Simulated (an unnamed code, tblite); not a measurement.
Series InEt2X: gap (eV) at several levels, gas phase, relaxed structures; the unnamed code, xTB through tblite. Core potentials for In in the def2 sets, no spin–orbit coupling. The structures are stationary points that may keep the symmetry of their start.

```
               species    state            geometry  GFN1-xTB  PBE-D4/def2-SVP  PBE-D4/def2-TZVP  r2SCAN-D4/def2-TZVP  PBE0-D4/def2-SVP  PBE0-D4/def2-TZVP
   InEt2Br (C4H10BrIn)  singlet    PBE0-D4/def2-SVP      4.30             3.93              3.95                 4.40              5.79               5.77
InEt2(NMe2) (C6H16InN)  singlet    PBE0-D4/def2-SVP      3.34             3.07              3.02                 3.44              4.90               4.83
  InEt2(nPr) (C7H17In)  singlet     PBE-D4/def2-SVP      4.70             3.50              3.47                 3.91              5.36               5.29
InEt2(OiPr) (C7H17InO)  singlet    PBE0-D4/def2-SVP      4.68             3.78              3.81                 4.29              5.86               5.83
  InEt2(iBu) (C8H19In)  singlet  r2SCAN-D4/def2-SVP      4.73             3.58              3.54                 3.98              5.45               5.38
```

Over the 5 species that have every level, the mean is 4.35 at GFN1-xTB, 3.57 at PBE-D4/def2-SVP, 3.56 at PBE-D4/def2-TZVP, 4.00 at r2SCAN-D4/def2-TZVP, 5.47 at PBE0-D4/def2-SVP, 5.42 at PBE0-D4/def2-TZVP. Orbital gaps grow with the share of exact exchange and aren't one observable across functionals.

The unnamed code was a development build.
